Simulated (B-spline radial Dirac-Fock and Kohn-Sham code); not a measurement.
Mc 7p1/2: cross section and angular parameters

System: the Mc atom in the configuration [Rn] 5f14 6d10 7s2 7p3 (predicted ground configuration); threshold 10.99 eV (orbital energy of the model). The computed values come from a radial atomic solver: Dirac-Hartree-Slater photoionisation with a Latter tail; cross sections with all multipoles, angular parameters from the dipole term and its interference with E2.

For linearly polarised light dσ/dΩ = σ/(4π) [1 + β P₂(cos θ) + (δ + γ cos²θ) sin θ cos φ], with θ from the polarisation vector and φ the angle between the beam and the projection of the electron momentum on the plane normal to the polarisation.

| hν (eV) | σ (kb) | β | γ | δ |
| --- | --- | --- | --- | --- |
| 52.1 | 601 | 1.852 | 0.061 | -0.001 |
| 52.8 | 582 | 1.852 | 0.063 | -0.001 |
| 53.9 | 555 | 1.852 | 0.067 | -0.001 |
| 72.1 | 280 | 1.830 | 0.127 | 0.000 |
| 72.5 | 276 | 1.830 | 0.128 | 0.000 |
| 81.7 | 207 | 1.812 | 0.153 | 0.000 |
| 83.9 | 194 | 1.808 | 0.159 | 0.000 |
| 84.1 | 193 | 1.808 | 0.159 | 0.000 |
| 150 | 46.6 | 1.644 | 0.261 | 0.005 |
| 168 | 35.0 | 1.595 | 0.273 | 0.007 |
| 351 | 5.01 | 1.107 | 0.223 | 0.027 |
| 514 | 1.75 | 0.711 | 0.120 | 0.041 |
| 635 | 0.982 | 0.462 | 0.083 | 0.044 |
| 690 | 0.785 | 0.365 | 0.083 | 0.044 |
| 742 | 0.647 | 0.283 | 0.094 | 0.043 |
| 800 | 0.532 | 0.204 | 0.117 | 0.040 |
| 1000 | 0.307 | 0.032 | 0.277 | 0.024 |
| 1486.9 | 0.136 | 0.123 | 0.862 | -0.031 |
| 2090 | 0.0824 | 0.568 | 1.283 | -0.073 |
| 2320 | 0.0725 | 0.725 | 1.336 | -0.079 |
| 3280 | 0.0492 | 1.179 | 1.236 | -0.084 |
| 4000 | 0.0394 | 1.366 | 1.040 | -0.078 |
| 4940 | 0.0309 | 1.511 | 0.782 | -0.069 |
| 5414.7 | 0.0277 | 1.558 | 0.666 | -0.064 |
| 6520 | 0.0221 | 1.631 | 0.447 | -0.056 |
| 8940 | 0.0145 | 1.699 | 0.165 | -0.044 |
| 9251.7 | ? | ? | ? | ? |
| 9310 | 0.0137 | 1.703 | 0.140 | -0.043 |
| 12000 | 0.00943 | 1.717 | 0.055 | -0.036 |
| 12200 | 0.00919 | 1.717 | 0.054 | -0.035 |

**Question.** Give the values at Ga Kα (9251.7 eV).

**Answer.** σ = 0.0139 kb, β = 1.703, γ = 0.144, δ = -0.043.
